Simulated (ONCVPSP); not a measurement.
# Configuration tests for plutonium (Pu) (ONCV)

Pu (Z = 94), optimised norm-conserving Vanderbilt (ONCV), made with ONCVPSP 4.0.1 (PBE, scalar-relativistic). Core [Xe] 4f14 5d10, reference 5f6 6s2 6p6 6d0.5 7s1.5. Waves: 6s+7s: rc 2.65 bohr, ncon 4, nbas 8, qcut 5.3 1/bohr, 2 projectors; 6p: rc 2.40 bohr, ncon 4, nbas 8, qcut 7 1/bohr, 2 projectors, debl 1.8 Ha; 6d: rc 3.30 bohr, ncon 4, nbas 8, qcut 2.6 1/bohr, 1 projector; 5f: rc 1.20 bohr, ncon 3, nbas 7, qcut 8.2 1/bohr, 2 projectors, debl 3.3 Ha. Local part: polynomial inside 1.00 bohr (lpopt 5, dvloc0 0 Ha). Core correction: none.

Energies are relative to the spin-unpolarised reference configuration 5f6 6s2 6p6 6d0.5 7s1.5; without spin polarisation the order of configurations can differ from experiment. Not all tests gave a result: 1 of 4 tests not solved or not reliable.

```json
{"valence configuration": "5f6 6s2 6p6 6d0 7s2", "charge": "0", "ΔE all-electron (eV)": "-1.273", "error AE − PS (meV)": "+2.1"}
{"valence configuration": "5f6 6s2 6p6 6d0 7s1", "charge": "+1", "ΔE all-electron (eV)": "5.056", "error AE − PS (meV)": "-2.2"}
{"valence configuration": "5f6 6s2 6p6 6d1 7s1", "charge": "0", "ΔE all-electron (eV)": "1.284", "error AE − PS (meV)": "-3.7"}
```

Levels in the configuration 5f6 6s2 6p6 6d0 7s1:

```csv
level,all-electron (eV),pseudo (eV)
5f,-8.111,-8.105
6s,-55.221,-55.166
6p,-28.594,-28.584
7s,-8.927,-8.925
```

Note: ghosts flagged at negative energy: s at -330.4 eV, p at -157.6 eV, d at -64.9 eV, f at -48466.6 eV; no localised positive-energy state flagged. A true bound ghost makes a file unfit for plane-wave use.

Timing: the ONCVPSP run behind this needed 5.7 s of wall time on one thread (processor not recorded).
